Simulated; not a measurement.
The numbers below are computed, except where a source is named.
Bk, configuration [Rn] 5f9 7s2.

Code: a radial shooting solver on a logarithmic mesh with Libxc functionals. Model: Dirac Kohn-Sham, relativistic LDA (MacDonald-Vosko exchange, VWN5 correlation), spin-unpolarised, spherical densities, finite nucleus; open shells fill j = l - 1/2 first; Fermi nuclear charge, rms radius 5.82 fm (estimated from 0.836 A^(1/3) + 0.57 fm).

Energy parts (eV):
total: -873514.07
kinetic: 1095636.03
electron-nucleus: -2281377.46
Hartree: 323916.29
exchange-correlation: -11688.93

Orbitals (lengths in bohr, moments of r in powers of bohr):
orbital  occ.  eigenvalue (eV)      <r^2>   <1/r>      <r>
1s1/2       2        -130629.7  0.0002273   134.2  0.01267
2s1/2       2        -24920.70   0.003315   34.36  0.05229
2p1/2       2        -24112.12   0.002253   34.35  0.04200
2p3/2       4        -19199.42   0.003409   24.15  0.05287
3s1/2       2        -6400.642    0.02145   12.44   0.1364
3p1/2       2        -6024.375    0.01913   12.36   0.1276
3p3/2       4        -4875.068    0.02516   9.649   0.1471
3d3/2       4        -4278.527    0.01872   9.562   0.1263
3d5/2       6        -4051.036    0.02031   9.043   0.1320
4s1/2       2        -1678.542    0.09828   5.347   0.2948
4p1/2       2        -1504.544    0.09719   5.242   0.2919
4p3/2       4        -1196.438     0.1235   4.306   0.3297
4d3/2       4        -919.3159     0.1209   4.137   0.3239
4d5/2       6        -863.3738     0.1290   3.954   0.3350
4f5/2       6        -496.4151     0.1187   3.711   0.3191
4f7/2       8        -481.1229     0.1225   3.642   0.3244
5s1/2       2        -380.2576     0.4074   2.417   0.6034
5p1/2       2        -309.4864     0.4364   2.307   0.6231
5p3/2       4        -231.4475     0.5558   1.950   0.7035
5d3/2       4        -127.3736     0.6825   1.731   0.7749
5d5/2       6        -115.6965     0.7330   1.658   0.8030
6s1/2       2         -53.6766      2.002   1.004    1.338
6p1/2       2         -32.9693      2.530  0.8864    1.497
6p3/2       4         -21.0123      3.577  0.7273    1.777
5f5/2       6          -4.3875      1.921   1.109    1.231
7s1/2       2          -4.1105      17.80  0.3164    3.957
5f7/2       3          -2.9391      2.151   1.068    1.289

The highest occupied level is 5f7/2 at -2.939 eV. Summed over all electrons, <r^2> = 92.24 bohr^2, which gives a Langevin (diamagnetic) susceptibility term of -73.1 x 10^-6 cm^3/mol. The electron density at the nucleus is 9.275e+06 e/bohr^3.

The calculation behind this took 0.19 s (wall time) on one thread (processor not recorded).
